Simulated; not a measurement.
Neutral mendelevium, 101 electrons, occupied as [Rn] 5f13 7s2 (the NIST ground configuration).

Calculated with a radial shooting solver on a logarithmic mesh with Libxc functionals: scalar-relativistic Kohn-Sham, PBEsol, spin-polarised, spherical densities, point nucleus; open shells are filled with parallel spins first (spin-orbit coupling, left out, can overturn this in heavy ions); hard spherical wall at 4 bohr.

Energy parts (Ry):
total: -71290.0905
kinetic: 88161.9053
electron-nucleus: -184569.8859
Hartree: 26225.4027
exchange-correlation: -1107.5126

Orbitals (lengths in bohr, moments of r in powers of bohr; r(90%) holds 90 % of the orbital's charge):
\begin{tabular}{lrrrrrr}
orbital & occ. & eigenvalue (Ry) & <1/r> & r(90%) & <r^4> & <r^2> \\ \hline
1s down & 1 & -10777.78 & 148.1 & 0.0221 & 1.159e-07 & 0.0001976 \\
1s up & 1 & -10777.78 & 148.1 & 0.0221 & 1.159e-07 & 0.0001976 \\
2s up & 1 & -2090.622 & 34.90 & 0.0776 & 0.00001512 & 0.002918 \\
2s down & 1 & -2090.621 & 34.90 & 0.0776 & 0.00001512 & 0.002918 \\
2p up & 3 & -1667.248 & 27.26 & 0.0779 & 0.00001547 & 0.002775 \\
2p down & 3 & -1667.248 & 27.26 & 0.0779 & 0.00001547 & 0.002775 \\
3s up & 1 & -542.4494 & 12.70 & 0.188 & 0.0005328 & 0.01876 \\
3s down & 1 & -542.4388 & 12.70 & 0.188 & 0.0005328 & 0.01876 \\
3p up & 3 & -427.5624 & 10.60 & 0.202 & 0.0006942 & 0.02106 \\
3p down & 3 & -427.5511 & 10.60 & 0.202 & 0.0006942 & 0.02106 \\
3d up & 5 & -343.0993 & 9.711 & 0.190 & 0.0005442 & 0.01770 \\
3d down & 5 & -343.0902 & 9.711 & 0.190 & 0.0005442 & 0.01770 \\
4s up & 1 & -144.8524 & 5.562 & 0.392 & 0.01029 & 0.08496 \\
4s down & 1 & -144.8452 & 5.562 & 0.392 & 0.01029 & 0.08496 \\
4p up & 3 & -107.5429 & 4.738 & 0.433 & 0.01519 & 0.1024 \\
4p down & 3 & -107.5367 & 4.738 & 0.433 & 0.01519 & 0.1024 \\
4d up & 5 & -75.36600 & 4.272 & 0.457 & 0.01862 & 0.1106 \\
4d down & 5 & -75.35909 & 4.272 & 0.457 & 0.01862 & 0.1106 \\
4f up & 7 & -43.02519 & 3.932 & 0.459 & 0.01868 & 0.1041 \\
4f down & 7 & -43.01473 & 3.932 & 0.459 & 0.01867 & 0.1041 \\
5s up & 1 & -32.95464 & 2.580 & 0.782 & 0.1655 & 0.3445 \\
5s down & 1 & -32.92347 & 2.581 & 0.782 & 0.1653 & 0.3443 \\
5p up & 3 & -20.96065 & 2.177 & 0.897 & 0.2860 & 0.4486 \\
5p down & 3 & -20.92167 & 2.178 & 0.897 & 0.2857 & 0.4483 \\
5d up & 5 & -9.89349 & 1.829 & 1.06 & 0.5506 & 0.6049 \\
5d down & 5 & -9.84939 & 1.829 & 1.06 & 0.5505 & 0.6047 \\
6s up & 1 & -4.08348 & 1.082 & 1.76 & 4.188 & 1.696 \\
6s down & 1 & -4.04639 & 1.080 & 1.76 & 4.218 & 1.701 \\
6p up & 3 & -1.40572 & 0.8107 & 2.32 & 11.76 & 2.829 \\
6p down & 3 & -1.38092 & 0.8079 & 2.33 & 11.90 & 2.845 \\
5f up & 7 & 0.08958 & 1.243 & 1.76 & 4.275 & 1.437 \\
5f down & 6 & 0.13045 & 1.239 & 1.77 & 4.385 & 1.452 \\
7s up & 1 & 0.58924 & 0.5131 & 3.23 & 51.28 & 6.493 \\
7s down & 1 & 0.59691 & 0.5130 & 3.23 & 51.41 & 6.501 \\
6d up & 0 & 0.65762 & 0.5552 & 3.02 & 33.96 & 5.112 \\
6d down & 0 & 0.66849 & 0.5533 & 3.02 & 34.19 & 5.133 \\
7p up & 0 & 1.58223 & 0.5342 & 3.35 & 60.55 & 6.933 \\
7p down & 0 & 1.59161 & 0.5349 & 3.35 & 60.57 & 6.930 \\
6f up & 0 & 2.33517 & 0.5225 & 3.32 & 58.43 & 6.906 \\
6f down & 0 & 2.34264 & 0.5247 & 3.32 & 58.47 & 6.903 \\
\end{tabular}

The highest occupied level is 7s down at 8.121 eV. Spin moment in Bohr magnetons: 1.

Run on one thread of a shared host, so times are rough (Arm Neoverse N1): 0.5 s of CPU time, 0.5 s wall, 15 iterations on 2189 mesh points.
